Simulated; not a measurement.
The californium ion Cf30+, configuration [Xe] 4f14. Method: non-relativistic Kohn-Sham, PBEsol, spin-unpolarised, spherical densities, point nucleus; relativity is left out, which matters for an element this heavy; computed with a radial shooting solver on a logarithmic mesh with Libxc functionals.

Normalised radial functions P(r) = r R(r), r in bohr:

r	3d	4d
0.0005131	0.0000	0.0000
0.0006788	0.0000	0.0000
0.000891	0.0000	0.0000
0.001179	0.0001	0.0001
0.001547	0.0002	0.0001
0.002048	0.0005	0.0003
0.002688	0.0010	0.0006
0.003556	0.0023	0.0013
0.004705	0.0051	0.0029
0.006176	0.0110	0.0063
0.008171	0.0239	0.0136
0.01073	0.0497	0.0283
0.01419	0.1032	0.0587
0.01863	0.2030	0.1151
0.02465	0.3899	0.2198
0.03261	0.7070	0.3945
0.0428	1.1740	0.6426
0.05664	1.8019	0.9486
0.07434	2.4335	1.1837
0.09836	2.8499	1.1456
0.1291	2.7591	0.6211
0.1708	2.0956	-0.4143
0.226	1.1690	-1.5100
0.2967	0.4575	-1.9977
0.3925	0.1077	-1.6493
0.5152	0.0146	-0.8923
0.6817	0.0009	-0.2885
0.8948	0.0000	-0.0528
1.184	0.0000	-0.0041
1.567	0.0000	-0.0001
2.056	0.0000	0.0000
2.721	0.0000	0.0000

3d: eigenvalue -5155.2 eV, 0 radial nodes, <r> = 0.130 bohr, 90 % of the charge inside 0.200 bohr. 4d: eigenvalue -1752.2 eV, 1 radial node at r = 0.154 bohr, <r> = 0.324 bohr, 90 % of the charge inside 0.476 bohr.

The calculation behind this took 0.11 s of wall time on one thread (processor not recorded).
